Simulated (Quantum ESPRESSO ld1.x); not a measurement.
Problem. The aim is neutral plutonium in [Rn] 5f6 7s2. This ld1.x (Quantum ESPRESSO 7.5) run was made with `OMP_NUM_THREADS=1 ld1.x < ld1.in > ld1.out`. Can the result be used? Name any fault.

```
 &input
    zed=94.0,
    iswitch=1,
    rel=1,
    lsd=1,
    dft='PZ',
    config='[Rn] 5f6 7s2 7d-1',
    verbosity='high',
    prefix='ld1',
    max_out_wfc=37,
    file_charge='ld1.rho',
 /
```

Output (excerpt):

```
     Program LD1 v.7.5 starts

     --------------------------- All-electron run ----------------------------

     scalar relativistic calculation

     atomic number is 94.00
     dft =PZ   lsd =1 sic =0 latt =0  beta=0.20 tr2=1.0E-14
     Exchange-correlation= PZ
                           (   1   1   0   0   0   0   0)
     mesh =2145 r(mesh) = 100.35413 a.u. xmin = -8.00 dx = 0.00800
     1 Ry =  13.60569312 eV, c = 137.03599908

     n l     nl                  e(Ry)          e(Ha)          e(eV)
     1 0     1S 1( 1.00)   -8990.320888166   -4495.160444083-122319.5470816
     2 0     2S 1( 1.00)   -1694.801468913    -847.400734456 -23058.9486904
     2 1     2P 1( 3.00)   -1396.424631728    -698.212315864 -18999.3250087
     3 0     3S 1( 1.00)    -430.739698486    -215.369849243  -5860.5121535
     3 1     3P 1( 3.00)    -348.420724875    -174.210362438  -4740.5054603
     4 0     4S 1( 1.00)    -110.960183902     -55.480091951  -1509.6902110
     4 1     4P 1( 3.00)     -84.108990650     -42.054495325  -1144.3611157
     3 2     3D 1( 5.00)    -279.591516076    -139.795758038  -3804.0363675
     5 0     5S 1( 1.00)     -24.823577037     -12.411788519   -337.7419714
     5 1     5P 1( 3.00)     -16.423468958      -8.211734479   -223.4526787
     4 2     4D 1( 5.00)     -58.000430791     -29.000215395   -789.1360623
     6 0     6S 1( 1.00)      -3.687432233      -1.843716116    -50.1700714
     5 2     5D 1( 5.00)      -7.844523895      -3.922261947   -106.7301848
     4 3     4F 1( 7.00)     -30.606595707     -15.303297853   -416.4239487
     6 1     6P 1( 3.00)      -1.709514690      -0.854757345    -23.2591323
     5 3     5F 1( 6.00)      -0.218643094      -0.109321547     -2.9747908
     7 0     7S 1( 1.00)      -0.307467140      -0.153733570     -4.1833035
     1 0     1S 2( 1.00)   -8990.320983676   -4495.160491838-122319.5483811
     2 0     2S 2( 1.00)   -1694.799317791    -847.399658895 -23058.9194229
     2 1     2P 2( 3.00)   -1396.422666297    -698.211333148 -18999.2982676
     3 0     3S 2( 1.00)    -430.699875663    -215.349937831  -5859.9703364
     3 1     3P 2( 3.00)    -348.379496025    -174.189748013  -4739.9445133
     4 0     4S 2( 1.00)    -110.930330539     -55.465165270  -1509.2840353
     4 1     4P 2( 3.00)     -84.081463973     -42.040731987  -1143.9865962
     3 2     3D 2( 5.00)    -279.558268175    -139.779134088  -3803.5840068
     5 0     5S 2( 1.00)     -24.689506215     -12.344753107   -335.9178449
     5 1     5P 2( 3.00)     -16.252989246      -8.126494623   -221.1331840
     4 2     4D 2( 5.00)     -57.970326490     -28.985163245   -788.7264725
     6 0     6S 2( 1.00)      -3.478749373      -1.739374687    -47.3307964
     5 2     5D 2( 5.00)      -7.638984853      -3.819492426   -103.9336837
     4 3     4F 2( 7.00)     -30.564320313     -15.282160156   -415.8487627
     6 1     6P 2( 3.00)      -1.549676132      -0.774838066    -21.0844179
     5 3     5F 2( 0.00)      -0.021789319      -0.010894659     -0.2964588
     7 0     7S 2( 1.00)      -0.278388138      -0.139194069     -3.7876636

     final scf error:  6.8E-15 reached in  39 iterations

     Etot =  -59113.223293 Ry,  -29556.611647 Ha, -804276.375637 eV
     Total magnetization:    6.00 Bohr mag.

     Ekin =   70270.037227 Ry,   35135.018614 Ha,  956072.562254 eV
     Encl = -150381.377423 Ry,  -75190.688712 Ha,-2046042.872637 eV
     Eh   =   21951.347297 Ry,   10975.673649 Ha,  298663.294960 eV
     Exc  =    -953.230394 Ry,    -476.615197 Ha,  -12969.360214 eV
```

Solution. Yes, it can be used (harmless). The line at issue: config='[Rn] 5f6 7s2 7d-1'. A negative occupation marks a state as unused; the result equals that of the sound run.

Cost: of two timed runs behind this, the shorter needed 1.3 s of wall time and the longer 1.5 s, on one thread (processor not recorded).
